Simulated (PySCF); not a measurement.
Molfile (atoms numbered from 1):
```
C5H7F2N
     RDKit          3D

 15 15  0  0  0  0  0  0  0  0999 V2000
    2.5844   -1.0505   -0.1380 F   0  0  0  0  0  0  0  0  0  0  0  0
    2.0194    0.1768   -0.3001 C   0  0  0  0  0  0  0  0  0  0  0  0
    2.5805    0.9680    0.6531 F   0  0  0  0  0  0  0  0  0  0  0  0
    0.5396    0.1112   -0.1441 C   0  0  0  0  0  0  0  0  0  0  0  0
   -0.3886    0.5074   -1.0037 C   0  0  0  0  0  0  0  0  0  0  0  0
   -1.7528    0.2780   -0.4125 C   0  0  0  0  0  0  0  0  0  0  0  0
   -1.5274   -0.5653    0.7636 N   0  0  0  0  0  0  0  0  0  0  0  0
   -0.1142   -0.4204    1.1121 C   0  0  0  0  0  0  0  0  0  0  0  0
    2.3334    0.5616   -1.2829 H   0  0  0  0  0  0  0  0  0  0  0  0
   -0.2396    0.9520   -1.9702 H   0  0  0  0  0  0  0  0  0  0  0  0
   -2.1766    1.2381   -0.0878 H   0  0  0  0  0  0  0  0  0  0  0  0
   -2.4539   -0.1786   -1.1126 H   0  0  0  0  0  0  0  0  0  0  0  0
   -1.7201   -1.5327    0.5277 H   0  0  0  0  0  0  0  0  0  0  0  0
   -0.0138    0.3200    1.9170 H   0  0  0  0  0  0  0  0  0  0  0  0
    0.3253   -1.3576    1.4566 H   0  0  0  0  0  0  0  0  0  0  0  0
  1  2  1  0
  2  3  1  0
  2  4  1  0
  4  5  2  0
  5  6  1  0
  6  7  1  0
  7  8  1  0
  8  4  1  0
  2  9  1  0
  5 10  1  0
  6 11  1  0
  6 12  1  0
  7 13  1  0
  8 14  1  0
  8 15  1  0
M  END
```

Geometry: GFN2-xTB; GIAO absolute shieldings from PySCF 2.14.0 with density-fitted response routines, gas phase, non-relativistic, averaged over equivalent atoms.

At LC-wPBE/STO-3G (47 basis functions, 6.8 s wall time on 1 thread of an AMD EPYC 9R14, shared host):
| atoms | σ (ppm) |
| --- | --- |
| F1/F3 | 413.5 |
| C5 | 123.1 |
| C4 | 125.9 |
| C2 | 152.0 |
| C6 | 185.7 |
| C8 | 186.4 |
| N7 | 281.0 |
| H10 | 27.53 |
| H9 | 29.08 |
| H14/H15 | 30.32 |
| H11/H12 | 30.44 |
| H13 | 32.46 |

What do these become at LDA/pcSseg-1?

## Answers


| atoms | σ at LDA/pcSseg-1 | change |
| --- | --- | --- |
| F1/F3 | 284.4 | -129.1 |
| C5 | 37.3 | -85.8 |
| C4 | 28.6 | -97.3 |
| C2 | 55.7 | -96.3 |
| C6 | 119.4 | -66.3 |
| C8 | 124.5 | -61.9 |
| N7 | 223.1 | -57.9 |
| H10 | 24.93 | -2.60 |
| H9 | 24.02 | -5.06 |
| H14/H15 | 26.93 | -3.39 |
| H11/H12 | 27.09 | -3.35 |
| H13 | 30.36 | -2.10 |

The largest change is at F1/F3 (fluorine of a CF2 group). Cost: 171 basis functions, 21 s wall time on 1 thread of an AMD EPYC 9R14, shared host. The order of the carbon signals changes between the two levels.
